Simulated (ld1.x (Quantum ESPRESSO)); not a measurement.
# N: PAW pseudisation with Wu–Cohen, non-relativistic reference atom.

ld1.x (Quantum ESPRESSO) 7.5 input, shortened:

```
&input
   title='N', zed=7., rel=0, dft='WC', iswitch=3,
   config='[He] 2s2 2p2 3d-2'
 /
 &inputp
   pseudotype=3, lpaw=.true., tm=.true., lloc=-2, rcloc=1.85,
   nlcc=.true., new_core_ps=.true., rcore=0.85,
   which_augfun='GAUSS', rmatch_augfun=0.65
 /
6
2S  1  0   2.00   0.00  0.65  0.90  0.0
2S  1  0   0.00  -1.80  0.65  0.90  0.0
2P  2  1   2.00   0.00  1.45  1.85  0.0
2P  2  1   0.00   1.75  1.45  1.85  0.0
3D  3  2  -2.00   0.25  1.55  2.00  0.0
3D  3  2  -2.00   3.00  1.55  2.00  0.0
 &test
   configts(1)='2s2 2p2'
 /
```

Question: Does the generator finish with these settings?

Answer: Yes, a potential is produced and its reference levels are reproduced.

Question: Is the overlap operator S = 1 + Σ q|β⟩⟨β| positive definite (Bessel basis up to 400 Ry)?

Answer: No: its lowest eigenvalue is -7.831, in the s channel, so the generalised eigenproblem breaks down once the basis is large enough.

Its largest configuration-test error is -1251 meV (2s2 2p1), which is poor. Test run stopped at test 3 of 7 (negative rho).

The ghost test of this file was not conclusive. Its overlap operator is not positive definite in a basis up to 400 Ry (lowest eigenvalue s -7.83), so the file is unfit for use: the generalised eigenproblem breaks down once the basis is large enough, and its test numbers describe a broken file.

Timing: the calculation behind this took 1.2 s on one thread (processor not recorded).
